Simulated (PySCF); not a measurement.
C₂H₉BS, charge +1, doublet, at a GFN2-xTB geometry (a state made from the parent by changing its charge; the spin is typed, not shown lowest); PySCF with HF/STO-3G.

PySCF was given this input:
```python
from pyscf import gto, scf

mol = gto.M(
    atom='''
B     1.535697    0.503396    0.901710
H     2.269478   -0.312641    0.463460
H     1.510946    1.656755    0.645090
H     1.780757    0.491306    2.066936
C    -0.035454   -1.433897   -0.839591
S    -0.192965   -0.115553    0.391724
C    -1.043954    1.160184   -0.571210
H     0.501587   -1.071700   -1.712349
H    -1.028894   -1.767646   -1.127526
H     0.504885   -2.260476   -0.386603
H    -0.468213    1.409132   -1.458801
H    -1.160342    2.039684    0.055930
H    -2.024808    0.789729   -0.857462
''',
    basis='sto-3g',
    charge=1,
    spin=1,
    verbose=4,
)

mf = scf.UHF(mol)
mf.kernel()
```

Task: Write the output that PySCF gives for this input, abridged.

Result: 
```
PySCF version 2.14.0

[INPUT] verbose = 4
[INPUT] num. atoms = 13
[INPUT] num. electrons = 41
[INPUT] charge = 1
[INPUT] spin (= nelec alpha-beta = 2S) = 1
[INPUT] symmetry False subgroup None
[INPUT] Mole.unit = angstrom
[INPUT] Symbol           X                Y                Z      unit          X                Y                Z       unit  Magmom
[INPUT]  1 B      1.535697000000   0.503396000000   0.901710000000 AA    2.902046740316   0.951280572202   1.703984943782 Bohr   0.0
[INPUT]  2 H      2.269478000000  -0.312641000000   0.463460000000 AA    4.288691865726  -0.590805865310   0.875812469691 Bohr   0.0
[INPUT]  3 H      1.510946000000   1.656755000000   0.645090000000 AA    2.855274129007   3.130813205504   1.219043425696 Bohr   0.0
[INPUT]  4 H      1.780757000000   0.491306000000   2.066936000000 AA    3.365143024402   0.928433783356   3.905942957004 Bohr   0.0
[INPUT]  5 C     -0.035454000000  -1.433897000000  -0.839591000000 AA   -0.066998350020  -2.709672620835  -1.586597046650 Bohr   0.0
[INPUT]  6 S     -0.192965000000  -0.115553000000   0.391724000000 AA   -0.364651001627  -0.218363522872   0.740251076419 Bohr   0.0
[INPUT]  7 C     -1.043954000000   1.160184000000  -0.571210000000 AA   -1.972787146644   2.192430014102  -1.079430459613 Bohr   0.0
[INPUT]  8 H      0.501587000000  -1.071700000000  -1.712349000000 AA    0.947862057642  -2.025219487696  -3.235870639673 Bohr   0.0
[INPUT]  9 H     -1.028894000000  -1.767646000000  -1.127526000000 AA   -1.944327871208  -3.340366825183  -2.130715338326 Bohr   0.0
[INPUT] 10 H      0.504885000000  -2.260476000000  -0.386603000000 AA    0.954094374401  -4.271680551152  -0.730573788935 Bohr   0.0
[INPUT] 11 H     -0.468213000000   1.409132000000  -1.458801000000 AA   -0.884794337961   2.662873553361  -2.756734360242 Bohr   0.0
[INPUT] 12 H     -1.160342000000   2.039684000000   0.055930000000 AA   -2.192728590830   3.854444140657   0.105692382147 Bohr   0.0
[INPUT] 13 H     -2.024808000000   0.789729000000  -0.857462000000 AA   -3.826332574828   1.492371522627  -1.620368342222 Bohr   0.0

nuclear repulsion = 173.616161857516
number of shells = 23
number of NR pGTOs = 99
number of NR cGTOs = 33
basis = sto-3g
ecp = {}

******** <class 'pyscf.scf.uhf.UHF'> ********
method = UHF
initial guess = minao
damping factor = 0
level_shift factor = 0
DIIS = <class 'pyscf.scf.diis.CDIIS'>
diis_start_cycle = 1
diis_space = 8
diis_damp = 0
SCF conv_tol = 1e-09
SCF conv_tol_grad = None
SCF max_cycles = 50
direct_scf = True
direct_scf_tol = 1e-13
number electrons alpha = 21  beta = 20
Set gradient conv threshold to 3.16228e-05
init E= -497.735193993155

cycle= 1 E= -497.245919586075  delta_E= 0.489  |g|= 0.246  |ddm|= 2.77
cycle= 2 E= -497.304034527917  delta_E= -0.0581  |g|= 0.0662  |ddm|= 0.479
cycle= 3 E= -497.308624217817  delta_E= -0.00459  |g|= 0.0225  |ddm|= 0.115
cycle= 4 E= -497.309803900974  delta_E= -0.00118  |g|= 0.0115  |ddm|= 0.0655
cycle= 5 E= -497.310305048205  delta_E= -0.000501  |g|= 0.00753  |ddm|= 0.048
cycle= 6 E= -497.310690039953  delta_E= -0.000385  |g|= 0.00485  |ddm|= 0.0558
cycle= 7 E= -497.310899427902  delta_E= -0.000209  |g|= 0.00401  |ddm|= 0.0407
cycle= 8 E= -497.311048473043  delta_E= -0.000149  |g|= 0.00334  |ddm|= 0.0346
cycle= 9 E= -497.311275586189  delta_E= -0.000227  |g|= 0.00225  |ddm|= 0.0709
cycle= 10 E= -497.311379784864  delta_E= -0.000104  |g|= 0.0012  |ddm|= 0.0579
cycle= 11 E= -497.311403319038  delta_E= -2.35e-05  |g|= 0.000274  |ddm|= 0.0352
cycle= 12 E= -497.311403747945  delta_E= -4.29e-07  |g|= 0.000116  |ddm|= 0.00384
cycle= 13 E= -497.311403763578  delta_E= -1.56e-08  |g|= 7.28e-05  |ddm|= 0.00102
cycle= 14 E= -497.311403798368  delta_E= -3.48e-08  |g|= 4.5e-05  |ddm|= 0.00189
cycle= 15 E= -497.311403806361  delta_E= -7.99e-09  |g|= 1.06e-05  |ddm|= 0.00049
cycle= 16 E= -497.311403806625  delta_E= -2.64e-10  |g|= 4.56e-06  |ddm|= 4.52e-05
Extra cycle  E= -497.311403806664  delta_E= -3.84e-11  |g|= 3.12e-06  |ddm|= 8.89e-06
converged SCF energy = -497.311403806664  <S^2> = 0.76489174  2S+1 = 2.0148367
```
